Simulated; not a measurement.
Yb XVII, configuration [Ar] 3d10 4s2 4p5.75 4d10 4f8 5f0.25 (fractional occupations, a model configuration).

Calculated with a radial shooting solver on a logarithmic mesh with Libxc functionals: scalar-relativistic Kohn-Sham, AM05, spin-polarised, spherical densities, finite nucleus; open shells are filled with parallel spins first (spin-orbit coupling, left out, can overturn this in heavy ions); Fermi nuclear charge, rms radius 5.3108 fm.

Energy parts (hartree):
| part | energy |
|---|---|
| total | -13956.1902 |
| kinetic | 15209.3857 |
| electron-nucleus | -33594.5533 |
| Hartree | 4699.6613 |
| exchange-correlation | -270.6839 |

Orbitals (lengths in bohr, moments of r in powers of bohr; r(90%) holds 90 % of the orbital's charge):
1s up: occ. 1; eigenvalue (hartree) -2262.356; <r^4> 7.572e-07; r(90%) 0.0357; <r> 0.01967; <r^2> 0.0005306
1s down: occ. 1; eigenvalue (hartree) -2262.350; <r^4> 7.572e-07; r(90%) 0.0357; <r> 0.01967; <r^2> 0.0005306
2s up: occ. 1; eigenvalue (hartree) -395.0157; <r^4> 0.0001164; r(90%) 0.129; <r> 0.08339; <r^2> 0.008220
2s down: occ. 1; eigenvalue (hartree) -395.0053; <r^4> 0.0001164; r(90%) 0.129; <r> 0.08339; <r^2> 0.008220
2p up: occ. 3; eigenvalue (hartree) -349.9721; <r^4> 0.00008928; r(90%) 0.121; <r> 0.07417; <r^2> 0.006718
2p down: occ. 3; eigenvalue (hartree) -349.9620; <r^4> 0.00008926; r(90%) 0.121; <r> 0.07417; <r^2> 0.006718
3s up: occ. 1; eigenvalue (hartree) -99.94574; <r^4> 0.004352; r(90%) 0.318; <r> 0.2169; <r^2> 0.05377
3s down: occ. 1; eigenvalue (hartree) -99.78575; <r^4> 0.004334; r(90%) 0.318; <r> 0.2167; <r^2> 0.05366
3p up: occ. 3; eigenvalue (hartree) -86.36024; <r^4> 0.004613; r(90%) 0.323; <r> 0.2163; <r^2> 0.05424
3p down: occ. 3; eigenvalue (hartree) -86.19994; <r^4> 0.004591; r(90%) 0.323; <r> 0.2161; <r^2> 0.05411
3d up: occ. 5; eigenvalue (hartree) -69.77233; <r^4> 0.003592; r(90%) 0.305; <r> 0.1961; <r^2> 0.04511
3d down: occ. 5; eigenvalue (hartree) -69.64753; <r^4> 0.003567; r(90%) 0.304; <r> 0.1958; <r^2> 0.04496
4s up: occ. 1; eigenvalue (hartree) -30.54389; <r^4> 0.09711; r(90%) 0.688; <r> 0.4805; <r^2> 0.2601
4s down: occ. 1; eigenvalue (hartree) -30.25355; <r^4> 0.09748; r(90%) 0.688; <r> 0.4809; <r^2> 0.2606
4p up: occ. 3; eigenvalue (hartree) -25.98845; <r^4> 0.1235; r(90%) 0.732; <r> 0.5060; <r^2> 0.2904
4p down: occ. 2.75; eigenvalue (hartree) -25.70580; <r^4> 0.1242; r(90%) 0.733; <r> 0.5066; <r^2> 0.2911
4d up: occ. 5; eigenvalue (hartree) -19.98118; <r^4> 0.1650; r(90%) 0.791; <r> 0.5329; <r^2> 0.3266
4d down: occ. 5; eigenvalue (hartree) -19.70314; <r^4> 0.1667; r(90%) 0.793; <r> 0.5340; <r^2> 0.3280
4f up: occ. 7; eigenvalue (hartree) -13.24430; <r^4> 0.2499; r(90%) 0.882; <r> 0.5634; <r^2> 0.3737
4f down: occ. 1; eigenvalue (hartree) -12.95822; <r^4> 0.2584; r(90%) 0.889; <r> 0.5669; <r^2> 0.3789
5f up: occ. 0.25; eigenvalue (hartree) -7.19314; <r^4> 5.925; r(90%) 1.93; <r> 1.336; <r^2> 2.032
5f down: occ. 0; eigenvalue (hartree) -7.08173; <r^4> 6.269; r(90%) 1.96; <r> 1.356; <r^2> 2.092

The highest occupied level is 5f up at -195.74 eV. The density falls to 0.001 e/bohr^3 at r = 2.09 bohr.

Time and hardware: the calculation behind this took 0.24 s of wall time on one thread (processor not recorded).
